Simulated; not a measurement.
A set of 12 reactions (group exchange), with CCSD(T)/CBS values in kJ/mol:

| reaction | ΔE |
| --- | --- |
| `N[SiH](N)O` + `CCO[SiH2]N` → `N[SiH2]O[SiH](N)O` + `CCN` | -73.9 |
| `C[SiH2][Zn][NH2]` + `[F][AlH2]` → `[NH2][Zn][AlH][F]` + `C[SiH3]` | -15.1 |
| `CC([SeH])[TeH]` + `C/C=C\F` → `C/C=C(\F)[SeH]` + `CC[TeH]` | 3.9 |
| `OC1([SeH])CC1` + `CO[SiH](Cl)Cl` → `CO[Si](Cl)(Cl)[SeH]` + `OC1CC1` | -89.1 |
| `CCCCCCCC` + `C=CCCCCCCCC` → `C=CCCCCCCCCCC` + `CCCCCC` | -5.8 |
| `C[Se][SnH3]` + `N#CCBr` → `C[Se]CC#N` + `[Br][SnH3]` | -65.1 |
| `BC[SiH2]BO` + `F[SiH3]` → `OB[SiH2][SiH2]F` + `BC` | 10.7 |
| `[F][AlH][SeH]` + `BrC1CO1` → `[F][AlH][Br]` + `[SeH]C1CO1` | -43.7 |
| `N=C(N)N` + `[F][AlH2]` → `N=[C](N)[AlH][F]` + NH₃ | -13.2 |
| `C[SiH2]OC(C)=O` + `[BH2][GaH2]` → `[BH2][GaH][SiH2]C` + `CC(=O)O` | 69.4 |
| `CO[CH2][ZnH]` + `[AlH2][BH][GeH3]` → `[CH3][GeH2][BH][AlH2]` + `O[CH2][ZnH]` | -57.6 |
| `C#CBF` + `CCOBO` → `OBOBF` + `C#CCC` | -138.2 |

Gas-phase electronic energies from the program, PBE0-D4/def2-TZVP geometries. CCSD(T)/CBS is the MP2 limit (def2-TZVPP, def2-QZVPP) plus CCSD(T) − MP2 in def2-TZVPP, frozen cores. This one scheme is used for every species. Double bonds are as drawn, so ΔE can hold a change between cis and trans. Functionals use def2-TZVPP. B3LYP here is the variant with VWN-RPA as its local correlation; programs differ in this. def2 core potentials past Kr. For Br, Ga, Ge, Se, Sn, Te outer-core shells are correlated without core-valence functions, which leaves a few kJ/mol of doubt a bond. Scalar relativity is left out up to krypton. Each species was taken in one conformer, which may not be the lowest.

(1) Give the mean, mean absolute and largest difference (level minus CCSD(T)/CBS, kJ/mol) for: PBE-D4, r2SCAN-D4, PBE0-D4, B3LYP-D4, ωB97X-V, ωB97M-V, PBE, B3LYP, MP2/def2-TZVPP, CCSD(T)/def2-TZVPP, HF/def2-QZVPP, MP2/def2-QZVPP, SCS-MP2/def2-QZVPP, HF/CBS(def2). (An estimate is asked.)

The largest T1 diagnostic in the set is 0.016, for `[NH2][Zn][AlH][F]` (customary mark 0.02).

CCSD(T)/CBS is a level of theory with its own doubt, and the functionals carry their triple-zeta basis error, so these figures describe this set and don't rank the functionals.

Results:

(1) The calculation gave: 
```tsv
level	mean	mean absolute	largest
PBE-D4	-1.3	6.2	-23.3
r2SCAN-D4	-0.7	3.3	-10.8
PBE0-D4	-1.5	4.6	-15.4
B3LYP-D4	0.2	3.1	-8.1
ωB97X-V	1.1	4.1	11.7
ωB97M-V	0.8	2.4	6.5
PBE	-0.7	7.9	-24.5
B3LYP	1.1	5.8	-12.3
MP2/def2-TZVPP	1.1	3.2	9.1
CCSD(T)/def2-TZVPP	1.0	2.0	6.0
HF/def2-QZVPP	3.0	10.8	27.4
MP2/def2-QZVPP	0.7	3.2	9.1
SCS-MP2/def2-QZVPP	1.9	2.8	10.3
HF/CBS(def2)	3.1	10.9	27.3
```

Wall times of runs on species here (4 to 36 atoms): PBE-D4/def2-TZVPP single point (47 runs), 0.4 to 11 s each on 2 to 11 threads, plus one NVIDIA H100 GPU for 7 of the runs; B97M-V/def2-TZVPP single point (33 runs), 0.9 to 15 s each on 2 to 11 threads, plus one NVIDIA H100 GPU for 2 of the runs; wB97M-V/def2-TZVPP single point (47 runs), 1.1 to 26 s each on 2 to 11 threads, plus one NVIDIA H100 GPU for 7 of the runs; PBE0-D4/def2-TZVP vibrational analysis (31 runs), 3 s to 4.9 min each on 2 to 4 threads. They ran on various AMD EPYC, Arm Neoverse and Intel Xeon processors (where recorded). Some hosts and some GPUs were shared, so the times are rough. The program was a development build.
